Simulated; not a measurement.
Consider the redistribution: `C[N]=[W]([CH3])(=[N]C)[O]C` + `[NH2][Mo](=[S])(=[S])[Cl]` → `C[N]=[W]([NH2])(=[N]C)[O]C` + `[CH3][Mo](=[S])(=[S])[Cl]`.

Gas-phase electronic energies from the program, PBE0-D4/def2-TZVP geometries. CBS: MP2 limit from def2 TZ/QZ plus the TZ coupled-cluster correction, frozen cores. DFT in def2-TZVPP. B3LYP here is the variant with VWN-RPA as its local correlation; programs differ in this. Elements past krypton have def2 core potentials. For Mo, W outer-core shells are correlated without core-valence functions, which leaves a few kJ/mol of doubt a bond. Each species was taken in one conformer, which may not be the lowest.

`C[N]=[W]([CH3])(=[N]C)[O]C`:

```xyz
20

C    -1.262    0.738    2.315
N    -0.682   -0.006    1.256
W     0.270   -0.334   -0.180
C     1.868   -1.542    0.548
N     1.081    1.105   -0.767
C     1.502    2.434   -1.014
O    -0.713   -1.246   -1.512
C    -2.021   -1.677   -1.757
H    -0.962    0.318    3.281
H    -0.955    1.790    2.295
H    -2.356    0.700    2.266
H     2.544   -1.793   -0.275
H     1.469   -2.466    0.979
H     2.446   -1.028    1.318
H     2.596    2.494   -0.985
H     1.111    3.133   -0.266
H     1.180    2.776   -2.004
H    -2.521   -0.992   -2.450
H    -1.991   -2.669   -2.216
H    -2.605   -1.734   -0.832
```

`[NH2][Mo](=[S])(=[S])[Cl]`:

```xyz
7

N    -0.029   -0.068   -1.221
Mo    0.007    0.040    0.674
S     1.556    1.339    1.224
S     0.349   -1.882    1.431
Cl   -1.959    0.826    1.444
H     0.331    0.656   -1.827
H    -0.256   -0.912   -1.726
```

`C[N]=[W]([NH2])(=[N]C)[O]C`:

```xyz
19

C     1.101    0.778    2.729
N     0.261    0.196    1.750
W    -0.420   -0.426    0.256
N    -0.901   -2.301    0.585
N     0.729   -0.426   -1.074
C     1.943   -0.263   -1.787
O    -1.912    0.644   -0.233
C    -2.352    1.221   -1.428
H     0.667    1.708    3.116
H     1.231    0.097    3.578
H     2.096    1.008    2.332
H    -0.789   -3.031   -0.100
H    -1.043   -2.686    1.505
H     2.733    0.168   -1.162
H     2.300   -1.228   -2.165
H     1.800    0.395   -2.652
H    -3.347    0.836   -1.678
H    -1.674    1.002   -2.260
H    -2.424    2.308   -1.311
```

`[CH3][Mo](=[S])(=[S])[Cl]`:

Z-matrix (Å, degrees):
```
C
Mo 1 2.080
H 1 1.095 2 106.8
H 1 1.090 2 113.0 3 120.7
H 1 1.094 2 106.9 3 -118.5
S 2 2.088 1 104.2 3 -178.5
S 2 2.088 1 104.2 3 -63.6
Cl 2 2.238 1 110.7 3 59.0
```

```json
{"level": "BLYP-D4", "ΔE (kcal/mol)": "4.5", "difference from CCSD(T)/CBS": "1.7"}
{"level": "B3LYP-D4", "ΔE (kcal/mol)": "3.8", "difference from CCSD(T)/CBS": "1.0"}
{"level": "BHLYP-D4", "ΔE (kcal/mol)": "2.8", "difference from CCSD(T)/CBS": "0.0"}
{"level": "revPBE", "ΔE (kcal/mol)": "4.6", "difference from CCSD(T)/CBS": "1.8"}
{"level": "B3LYP", "ΔE (kcal/mol)": "3.8", "difference from CCSD(T)/CBS": "1.0"}
{"level": "CAM-B3LYP", "ΔE (kcal/mol)": "3.4", "difference from CCSD(T)/CBS": "0.6"}
{"level": "LC-ωPBE", "ΔE (kcal/mol)": "3.2", "difference from CCSD(T)/CBS": "0.4"}
{"level": "HF/def2-SVP", "ΔE (kcal/mol)": "2.4", "difference from CCSD(T)/CBS": "-0.4"}
{"level": "CCSD(T)/def2-SVP", "ΔE (kcal/mol)": "5.0", "difference from CCSD(T)/CBS": "2.2"}
{"level": "CCSD/CBS(def2)", "ΔE (kcal/mol)": "2.0", "difference from CCSD(T)/CBS": "-0.8"}
{"level": "CCSD(T)/CBS", "ΔE (kcal/mol)": "2.8", "difference from CCSD(T)/CBS": "0"}
```

Largest T1 diagnostic among the species: 0.025, so the coupled-cluster value is less sure than usual.

In def2-TZVPP, CCSD(T) changes the Hartree–Fock value by +2.0 kcal/mol (the triples alone add +0.9 kcal/mol) and MP2 changes it by +3.2 kcal/mol. At CCSD(T), def2-SVP lies +2.2 kcal/mol from the extrapolated value and def2-TZVPP +0.3 kcal/mol.

CCSD(T)/CBS has its own doubt, a few kJ/mol and more with outer-core shells, so smaller differences from it don't rank the levels.

Wall times of runs on species here (7 to 20 atoms): BLYP-D4/def2-TZVPP single point (4 runs), 3.8 to 13 s each on 4 to 5 threads, plus one NVIDIA H100 GPU for 2 of the runs; PBE0-D4/def2-TZVPP single point (4 runs), 4.8 to 14 s each on 4 to 5 threads, plus one NVIDIA H100 GPU for 2 of the runs; BHLYP-D4/def2-TZVPP single point (4 runs), 4.2 to 12 s each on 4 to 5 threads, plus one NVIDIA H100 GPU for 2 of the runs; CCSD(T)/def2-SVP single point (4 runs), 5.5 to 14 s each on 4 to 5 threads, plus one NVIDIA H100 GPU for 2 of the runs; PBE0-D4/def2-TZVP relaxation (4 runs), 29 s to 2.4 min each on 4 to 5 threads, plus one NVIDIA H100 GPU for 2 of the runs; CCSD(T)/def2-TZVPP single point (4 runs), 34 s to 5.5 min each on 4 to 5 threads, plus one NVIDIA H100 GPU for 2 of the runs. They ran on various AMD EPYC and Arm Neoverse processors. The hosts and some GPUs were shared, so the times are rough. The program was a development build.
